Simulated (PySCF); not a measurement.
Working out the ionisation energy of At⁺

At⁺ [Xe] 4f14 5d10 6s2 6p4 (3P) → At²⁺ [Xe] 4f14 5d10 6s2 6p3 (4S). Calculation: PySCF 2.14, in aug-cc-pVQZ-PP with one added diffuse shell each of s, p, d, f, g type with ECP60MDF (8s8p6d4f3g, 117 functions); a scalar-relativistic core potential. Frozen: 5s2 5p6 5d10. Energies in hartree (1 hartree = 27.21139 eV):

```csv
part,At⁺ (lower),At²⁺ (upper)
UHF,-261.031559,-260.420019
MP2 opposite-spin,-0.067939,-0.043666
MP2 same-spin,-0.018573,-0.015854
```

What does Hartree-Fock give?

(-260.420019) − (-261.031559) = 0.611540 hartree = 16.641 eV.

What do MP2 and SCS-MP2 (6/5 opposite-spin, 1/3 same-spin) give?

The opposite-spin parts differ by 0.661 eV and the same-spin parts by 0.074 eV. MP2: 16.641 + (0.661) + (0.074) = 17.376 eV. SCS-MP2: 16.641 + 1.2 × (0.661) + (0.074)/3 = 17.459 eV.

Reference: 17.88 ± 0.02 eV (semi-empirical (NIST evaluation); NIST Atomic Spectra Database, ionization energies), between the lowest levels; spin-orbit coupling is absent from the calculation.

What remains against the reference includes basis incompleteness, the frozen core and correlation beyond second order.
